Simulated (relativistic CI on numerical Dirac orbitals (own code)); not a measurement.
# U III: sensitivity of the levels to the model

Base calculation: Dirac-Coulomb-Breit CI, separate exchange-only KLI orbitals for each configuration, QED by a radiative potential, valence Slater integrals scaled by 0.85, P86 correlation energy added to each configuration.

Configurations in the expansion (outside the closed core [Rn]): 5f4, 5f3.6d, 5f3.7s, 5f3.7p, 5f2.6d.7p, 5f2.7s.7p, 5f3.5g, 5f3.8s, 5f3.7d, 5f2.6d.6f, 5f3.6f, 5f3.8p, 5f3.9s, 5f3.8d, 5f3.7f, 5f2.6f.7s, 5f3.9d, 5f2.6d.7s, 5f.6d2.7s, 5f.6d.7s2, 5f.6d.7s.7p, 5f.5g.6d.7s, 5f.6d.7s.8s, 5f.6d.7s.7d, 5f2.7s2, 5f.7s2.7p, 5f.5g.7s2, 5f.7s2.8s, 5f.7s2.7d. Double excitations out of closed p, d and f shells are left out; levels of such configurations are missing from the list, as are those of other unlisted configurations, and high levels can miss mixing partners.

The lowest level and the first level of each name with at least 55 % of one term (blank where a level has no safe partner in the second run):

```tsv
Level	Base (cm⁻¹)	Shift (cm⁻¹)
5f3.6d 5L°_6	0.0	0.0
5f3.6d 5K°_5	1201.7	+116.5
5f3.6d 5L°_7	3682.5	-40.1
5f3.6d 5K°_6	4537.6	+64.9
5f3.7s 5I°_4	6105.9	+801.5
5f3.6d 5H°_3	6381.9	+1021.8
5f3.6d 5L°_8	7380.0	-31.9
5f3.6d 5K°_7	7639.8	+129.0
5f3.6d 3P°_0	8200.5	+1442.2
5f4 5I_4	9252.9	+525.4
5f3.6d 5I°_4	9510.2	+1369.6
5f3.6d 5G°_2	10394.6	+1357.3
5f3.6d 5K°_8	10670.9	+223.9
5f3.7s 5I°_6	10942.5	+853.6
```

For a near-neutral ion this model can misplace configurations by up to about 10,000 cm⁻¹ (more where the count of f electrons changes) and terms by 10 to 25 % of their spread. Rates follow the energies as ν³ (E1, M1) or ν⁵ (E2), so they and the lifetimes can be off by large factors. The fine structure of a lone outer electron comes out too small, for d and f at times inverted, and misplaced configurations move strength between like terms. 22 of the 31 excited levels that our extract of the measured tables holds in this range could be paired (the sources list more); they are missed by 9942 cm⁻¹ on average and 16910 at most, and levels without a partner can miss by more. Some levels of the ground configuration have no partner and can miss by 10 % or more. The computed lowest level isn't the tabulated ground level, which NIST ASD gives as 5f4 5I4.

Problem. One thing was changed in a second run, which moved the levels as shown. Which?
A. Slater integrals left unscaled
B. configuration mixing switched off
C. self-excluded LDA correlation estimate
D. Breit term removed
E. QED terms removed

Solution. A. Slater integrals left unscaled. Scaling acts on the splittings between terms and on the mixing, and leaves the fine structure of pure LS terms nearly alone; in jj coupling it moves the levels of one term differently.

LS names give the leading component of a level, which can be under half, so a name can repeat, a term be missing and a line seem to break the LS rules.

Of two timed runs behind this, the shorter took 20 s of wall time and the longer 21 s, on one thread of Intel Xeon Platinum 8259CL (Skylake/Cascade Lake). The hosts were shared with other jobs, which can slow a run.
